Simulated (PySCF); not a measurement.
An unknown is described by computed data only.

Formula: C7H10.

* Dipole: 2.85 D [wB97X-D/def2-SVPD]
* 13C NMR: chemical shifts (computed TMS as zero) by class: 157.0 (1 C), 132.8 (1 C), 131.5 (1 C), 62.2 (1 C), 30.1 (1 C), 22.5 (1 C), 15.5 (1 C) ppm [GIAO CAM-B3LYP/pcSseg-1]
* Couplings: largest of the computed one-bond spin–spin couplings (means over like bonds): 13C–1H +232.9, 13C–1H +174.9, 13C–1H +174.3, 13C–1H +132.5 (×2), 13C–1H +132.2 (×2), 13C–1H +132.1 (×3), 13C–13C +108.5, 13C–13C +56.0 Hz [B3LYP/pcJ-1, spin–dipole term left out]
* Rotational structure: rotational constants A, B, C: 9.638, 1.125, 1.026 GHz [PBE0-D3(BJ)/def2-SVP]
* Triplet: lowest triplet excitation (Tamm–Dancoff): 3.67 eV [TDA wB97X-D/def2-SVPD]
* Valence photoelectron: vertical ionisation energy: 7.72 eV [ΔSCF wB97X-D/def2-SVPD]
* Polarisability: 85.7 au [wB97X-D/def2-SVPD]
* UV, strongest line: among the 10 lowest singlet transitions: S6 at 6.96 eV (178 nm, f = 0.630) [TDDFT wB97X-D/def2-SVPD]
* 1H NMR: chemical shifts (computed TMS as zero) by class: 7.58 (1 H), 3.72 (1 H), 3.68 (1 H), 2.27 (2 H), 1.61 (2 H), 1.13 (3 H) ppm [GIAO CAM-B3LYP/pcSseg-1]
* UV, first state: lowest singlet excitation: 4.75 eV (261 nm, f = 0.028) [TDDFT wB97X-D/def2-SVPD]

The electronic properties come from PySCF, for the isolated species, density fitting. Levels stand in brackets. One conformer (not necessarily the lowest) at the PBE0-D3(BJ)/def2-SVP geometry, without solvent, vibrations or thermal averaging. NMR values are class means; diastereotopic atoms form classes of their own.

**Question.** What is the compound? Reason from the data.

**Answer.** Numbering: `[CH2:1]=[C:2]1[CH:3]=[C:4]1[CH2:5][CH2:6][CH3:7]`. Its formula, C7H10, gives 3 degrees of unsaturation: 1 ring and 2 π bonds in the structure found. 7 carbons fall into 7 classes; from least to most shielded: fully substituted alkene carbon [C4] (157.0 ppm), alkene CH carbon [C3] (132.8 ppm), fully substituted alkene carbon [C2] (131.5 ppm), terminal =CH2 carbon [C1] (62.2 ppm), allylic carbon [C5] (30.1 ppm), chain CH2 carbon [C6] (22.5 ppm), methyl carbon [C7] (15.5 ppm). Hydrogen classes from least to most shielded: 1 H on an alkene CH carbon, C3 (7.58 ppm), 1 H on a terminal =CH2 carbon, C1 (3.72 ppm), 1 H on a terminal =CH2 carbon, C1 (3.68 ppm), 2 H on an allylic carbon, C5 (2.27 ppm), 2 H on a chain CH2 carbon, C6 (1.61 ppm), 3 H on a methyl carbon, C7 (1.13 ppm). The couplings run between: +232.9 Hz, alkene CH carbon [C3] and its hydrogen; +174.9 Hz, terminal =CH2 carbon [C1] and its hydrogen; +174.3 Hz, terminal =CH2 carbon [C1] and its hydrogen; +132.5 Hz, allylic carbon [C5] and its hydrogen (with 1 like pair); +132.2 Hz, chain CH2 carbon [C6] and its hydrogen (with 1 like pair); +132.1 Hz, methyl carbon [C7] and its hydrogen (with 2 like pairs); +108.5 Hz, terminal =CH2 carbon [C1] and fully substituted alkene carbon [C2]; +56.0 Hz, fully substituted alkene carbon [C4] and allylic carbon [C5]. The first electron is taken from the HOMO, whose largest Löwdin shares are 0.40 on the terminal =CH2 carbon, 0.25 on a fully substituted alkene carbon, 0.13 on the alkene CH carbon and 0.11 on a fully substituted alkene carbon. The optimised geometry has point group Cs and is an asymmetric top. Structure: `C=C1C=C1CCC`. Computed isomers that give other values at the same levels: `C=CC(=C)/C=C\C` (13C chemical shifts (computed TMS as zero) by class: 156.1 (1 C), 149.0 (1 C), 142.9 (1 C), 137.1 (1 C), 128.4 (1 C), 127.0 (1 C), 18.0 (1 C) ppm); `C=CC(C=C)=CC` (13C chemical shifts (computed TMS as zero) by class: 150.4 (1 C), 147.5 (1 C), 142.7 (1 C), 138.1 (1 C), 125.1 (1 C), 123.7 (1 C), 15.3 (1 C) ppm); `C#CC1CCCC1` (rotational constant A: 5.737 GHz; this holds for the one conformer computed). The assignments are read from this structure; whether some other isomer fits the data as well wasn't checked.

Conformer computed: `[CH2:1]=[C:2]1[CH:3]=[C:4]1[CH2:5][CH2:6][CH3:7]`: C3–C4–C5–C6 0°, C4–C5–C6–C7 180°.

Wall times with 17 atoms in the input: CAM-B3LYP/pcSseg-1 NMR shielding (3 runs), 21 to 30 s each; PBE0-D3(BJ)/def2-SVP geometry optimisation (2 runs), 39 to 82 s each; TDDFT wB97X-D/def2-SVPD, 79 s; B3LYP/pcJ-1 indirect spin-spin coupling, 83 s. They ran on one thread (processor not recorded). This isn't a like-for-like benchmark.
